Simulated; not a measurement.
Cm2+, configuration [Rn] 5f8. Calculated with a radial shooting solver on a logarithmic mesh with Libxc functionals: Dirac Kohn-Sham, exchange-only PBE, spin-unpolarised, spherical densities, finite nucleus; open shells fill j = l - 1/2 first; Fermi nuclear charge, rms radius 5.8153 fm.

Unscreened Slater integrals over Kohn-Sham orbitals (cm^-1). Large and small components are both included.

integral,value
"F0(5f7/2,5f7/2)",153620
"F2(5f7/2,5f7/2)",74174
"F4(5f7/2,5f7/2)",47768
"F6(5f7/2,5f7/2)",34841
"F0(5f7/2,5f5/2)",156370
"F2(5f7/2,5f5/2)",75665
"F4(5f7/2,5f5/2)",48785
"G2(5f7/2,5f5/2)",75561
"G4(5f7/2,5f5/2)",48733
"G6(5f7/2,5f5/2)",35569
"F0(5f7/2,6p3/2)",123760
"F2(5f7/2,6p3/2)",54332
"G2(5f7/2,6p3/2)",37139
"G4(5f7/2,6p3/2)",26940
"F0(5f7/2,6p1/2)",137850
"G4(5f7/2,6p1/2)",35586
"F0(5f5/2,5f5/2)",159230
"F2(5f5/2,5f5/2)",77298
"F4(5f5/2,5f5/2)",49915
"F0(5f5/2,6p3/2)",125100
"F2(5f5/2,6p3/2)",54038
"G2(5f5/2,6p3/2)",35748
"G4(5f5/2,6p3/2)",26119
"F0(5f5/2,6p1/2)",139700
"G2(5f5/2,6p1/2)",48997
"F0(6p3/2,6p3/2)",110640
"F2(6p3/2,6p3/2)",60255
"F0(6p3/2,6p1/2)",118680
"G2(6p3/2,6p1/2)",60038
"F0(6p1/2,6p1/2)",129620

Cost: the run behind this needed 0.18 s (wall time) on one thread (processor not recorded).
